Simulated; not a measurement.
Program: an electronic-structure code.

input.yaml

```yaml
crystal:
  periodic: [false, false, false]
  atoms:
    - { symbol: Ge, position_ang: [-0.484874, -0.365815, 0.141756] }
    - { symbol: H, position_ang: [-1.066058, -0.071825, 1.500761] }
    - { symbol: O, position_ang: [1.128925, 0.286205, 0.04691] }
    - { symbol: H, position_ang: [1.681867, -0.020524, -0.658151] }
    - { symbol: F, position_ang: [-1.448503, 0.386569, -1.064841] }
    - { symbol: O, position_ang: [-0.416056, -2.040475, -0.314256] }
    - { symbol: H, position_ang: [-1.07793, -2.366262, -0.90709] }
    - { symbol: Cl, position_ang: [2.326752, 2.439847, 2.274594] }
    - { symbol: H, position_ang: [1.960478, 1.626881, 1.356018] }
basis:
  gaussian: { orbitals: def2-SVP }
hamiltonian:
  xc: hf
neb:
  order_check: false
  images: 5
  f_tol: 0.5
  max_iterations: 8
  final_atoms:
    - { symbol: Ge, position_ang: [0.00711544, 0.70596, -0.69919298] }
    - { symbol: H, position_ang: [0.84218157, -1.38293916, 2.84238303] }
    - { symbol: O, position_ang: [1.647391, 0.56709062, -1.19139942] }
    - { symbol: H, position_ang: [2.02521709, -0.30083061, -1.20316796] }
    - { symbol: F, position_ang: [-1.0373259, 0.50325726, -2.03294513] }
    - { symbol: O, position_ang: [-0.35375057, -0.55392898, 0.42742323] }
    - { symbol: H, position_ang: [-1.25764795, -0.71380582, 0.65701761] }
    - { symbol: Cl, position_ang: [-0.35580604, 2.64551519, 0.06008735] }
    - { symbol: H, position_ang: [1.08722635, -1.5957175, 3.51549526] }
  initial_path:
    images:
      - { positions_ang: [[-0.484874, -0.365815, 0.141756], [-1.066058, -0.071825, 1.500761], [1.128925, 0.286205, 0.04691], [1.681867, -0.020524, -0.658151], [-1.448503, 0.386569, -1.064841], [-0.416056, -2.040475, -0.314256], [-1.07793, -2.366262, -0.90709], [2.326752, 2.439847, 2.274594], [1.960478, 1.626881, 1.356018]] }
      - { positions_ang: [[-0.32038588, -0.25012944, 0.09135963], [-0.72576594, -0.10743845, 1.62819472], [1.3114041, 0.27949455, -0.1452988], [1.83108053, -0.2199159, -0.67502167], [-1.28413386, 0.68074869, -0.8731016], [-0.4746466, -1.86410211, -0.45761996], [-1.05076741, -2.27744563, -0.61476107], [1.88681851, 2.31545989, 1.84736101], [1.43099756, 1.31792941, 1.57458874]] }
      - { positions_ang: [[-0.15589776, -0.13444388, 0.04096326], [-0.38547388, -0.14305191, 1.75562843], [1.49388319, 0.2727841, -0.33750759], [1.98029405, -0.41930781, -0.69189234], [-1.11976471, 0.97492839, -0.6813622], [-0.5332372, -1.68772923, -0.60098392], [-1.02360483, -2.18862926, -0.32243214], [1.44688502, 2.19107277, 1.42012802], [0.90151712, 1.00897782, 1.79315948]] }
      - { positions_ang: [[0.00859035, -0.01875832, -0.00943311], [-0.04518182, -0.17866536, 1.88306215], [1.67636229, 0.26607366, -0.52971639], [2.12950758, -0.61869971, -0.70876301], [-0.95539557, 1.26910808, -0.4896228], [-0.5918278, -1.51135634, -0.74434788], [-0.99644224, -2.09981289, -0.03010321], [1.00695154, 2.06668566, 0.99289502], [0.37203667, 0.70002622, 2.01173022]] }
      - { positions_ang: [[0.00809872, 0.22281445, -0.23935307], [0.25060598, -0.58008996, 2.20283578], [1.66670519, 0.36641264, -0.7502774], [2.09474408, -0.51274334, -0.87356466], [-0.98270568, 1.01382447, -1.00406357], [-0.51246872, -1.19221389, -0.35375751], [-1.08351081, -1.63781053, 0.19893706], [0.55269901, 2.25962884, 0.68195913], [0.61043323, -0.06522168, 2.51298524]] }
      - { positions_ang: [[0.00760708, 0.46438722, -0.46927302], [0.54639377, -0.98151456, 2.52260941], [1.6570481, 0.46675163, -0.97083841], [2.05998059, -0.40678698, -1.03836631], [-1.01001579, 0.75854087, -1.51850435], [-0.43310964, -0.87307144, 0.03683286], [-1.17057938, -1.17580818, 0.42797733], [0.09844649, 2.45257202, 0.37102324], [0.84882979, -0.83046959, 3.01424025]] }
      - { positions_ang: [[0.00711544, 0.70596, -0.69919298], [0.84218157, -1.38293916, 2.84238303], [1.647391, 0.56709062, -1.19139942], [2.02521709, -0.30083061, -1.20316796], [-1.0373259, 0.50325726, -2.03294513], [-0.35375057, -0.55392898, 0.42742323], [-1.25764795, -0.71380582, 0.65701761], [-0.35580604, 2.64551519, 0.06008735], [1.08722635, -1.5957175, 3.51549526]] }
  n_images: 5
```

Command:

```bash
$ dft run input.yaml --threads 2 --pin off --max-ram 3072MiB --backend cpu --events-out ev --progress --plain --runs-dir out
```

Question: What does the program answer?

Answer: The input was rejected before any iteration.

```
Error: YAML parse error: error: line 41 column 3: unknown field `n_images`, expected one of images, spring, climbing, order_check, relax_end_points, f_tol, exx_force_gate, max_iterations, max_displacement, density_extrapolation, optimiser, initial_path, freeze_fraction, magnetization_jump, magnetization_bend, levels_near_fermi, parallel_images, constraints, final_atoms
  --> <input>:41:3
   |
39 |       - { positions_ang: [[0.00760708, 0.46438722, -0.46927302], [0…
40 |       - { positions_ang: [[0.00711544, 0.70596, -0.69919298], [0.84…
41 |   n_images: 5
   |   ^ unknown field `n_images`, expected one of images, spring, climbing, order_check, relax_end_points, f_tol, exx_force_gate, max_iterations, max_displacement, density_extrapolation, optimiser, initial_path, freeze_fraction, magnetization_jump, magnetization_bend, levels_near_fermi, parallel_images, constraints, final_atoms
```

Cost: the run behind this (9 atoms in its input) lasted 0.02 s of wall time on 2 threads of Arm Neoverse V2. The host was shared, and the program was a development build.
